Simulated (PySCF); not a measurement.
**[WO3(OH)]-, [HO₄W]-: shieldings with and without spin–orbit coupling**

Bonds: W1-O2 1.746 Å, W1-O3 1.747 Å, W1-O4 1.748 Å, W1-O5 1.949 Å. O5 carries H6.

Total charge -1.

Level of theory for the GIAO shieldings: PBE0/pcJ-1 (dyall-v2z on W), isolated molecule, finite nuclei, structure from PBE0-D3(BJ)/def2-SVP (PySCF 2.14 with density-fitted X2C routines).

Equivalent atoms are averaged.

Isotropic shieldings, Schrödinger Hamiltonian:
```
   atoms  σ (ppm)
      W1      539
O2/O3/O4   -450.0
      O5    236.3
      H6    29.79
```

**Question.** How do these values change with scalar relativity and with spin–orbit coupling?

**Answer.** 
```tsv
atoms	place against the nearest atom past Zn	scalar change	spin change	σ, full (ppm)
W1	itself	+617	+3321	4477
O2/O3/O4	bonded	+118.9	+0.7	-330.4
O5	bonded	+9.9	+0.4	246.6
H6	2 bonds away	-0.06	+0.06	29.80
```

Scalar change: spin-free X2C less non-relativistic. Spin change: spin–orbit X2C less spin-free X2C; at a heavy nucleus it also holds the spin-dependent field terms, which shield all compounds of the element alike (a few ppm at F already). At H6 (2 bonds away): shielded by 0.06 ppm, so its chemical shift falls against a spin-free estimate.

**Question.** How much does spin–orbit coupling lower the total energy, and what happens to the HOMO–LUMO gap?

**Answer.** With screened-nuclear spin–orbit coupling the energy falls by 325.4 eV, nearly all of it in the cores of the heavy atoms; the gap goes from 6.97 to 6.95 eV.

Timing: 3 timed runs behind this (PBE0/pcJ-1 W:dyall-v2z NMR shielding; inputs of 6 atoms) needed 2 to 7.3 min of wall time each, on one thread of Intel Xeon Platinum 8259CL. The hosts were shared, so the times are rough.
